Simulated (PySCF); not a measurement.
Theory: delta-SCF UKS SCAN, pcX-2 on the ionised atom, pcseg-1 elsewhere, spin-free X2C in PySCF 2.14.0. Geometries: PBE0-D3(BJ)/def2-SVP; isolated species, one conformer each. Values against the vacuum level. The 2p values aren't plain energy differences: one relaxed spin-free 2p hole is combined with a matrix within the shell (ground-state 2p orbital-energy differences and spin–orbit coupling). 2p3/2, the mean of its two sublevels, lies a third of the splitting below the shell's mean and 2p1/2 two thirds above it; the statistical areas are 2:1.

(1) Rank by computed C 1s binding energy, lowest first.
A. C1 in `[CH3:1][NH:2][CH:3]1[SiH2:4][CH2:5][SiH2:6]1`
B. C4 in `[NH2:1][Si@H:2]1[CH2:3][CH2:4][CH2:5][SiH2:6]1`
C. Carbon in `BrC(Br)(Cl)Cl`
D. C2 in `[CH2:1]=[C:2]([CH3:3])[SiH2:4][NH:5][SiH3:6]`
E. C3 in `[OH:1][CH2:2][CH2:3][C:4]([F:5])([F:6])[F:7]`

(2) Order these sites by rising Si 1s binding energy.
A. Si6 in `[NH2:1][Si@H:2]1[CH2:3][CH2:4][CH2:5][SiH2:6]1`
B. Silicon in `CNC1[SiH2]C[SiH2]1`
C. Si6 in `[CH2:1]=[C:2]([CH3:3])[SiH2:4][NH:5][SiH3:6]`

(3) Order these sites by rising Si 2p3/2 binding energy.
A. Si6 in `[CH2:1]=[C:2]([CH3:3])[SiH2:4][NH:5][SiH3:6]`
B. Silicon in `CNC1[SiH2]C[SiH2]1`
C. Si6 in `[NH2:1][Si@H:2]1[CH2:3][CH2:4][CH2:5][SiH2:6]1`

## Answers

(1) D (289.94 eV), B (290.37 eV), A (291.24 eV), E (291.84 eV), C (296.01 eV).

From the lowest up, the atoms are bonded to: C (double bond), C and Si (289.94); 2 C and 2 H (290.37); N and 3 H (291.24); 2 C and 2 H (291.84); 2 Cl and 2 Br (296.01).

(2) A (1845.54 eV), B (1846.11 eV), C (1846.88 eV).

The highest is bonded to N and 3 H, the lowest to C, 2 H and Si; the range is 1.34 eV.

(3) C (105.86 eV), B (106.33 eV), A (107.01 eV).

From the lowest up, the atoms are bonded to: C, 2 H and Si (105.86); 2 C and 2 H (106.33); N and 3 H (107.01).

Run times: 5 timed runs behind this (inputs of 5 to 17 atoms) took 14 s to 3 min of wall time each (median 83 s), on one thread of Arm Neoverse N1 (where recorded). Some hosts were shared, so the times are rough.
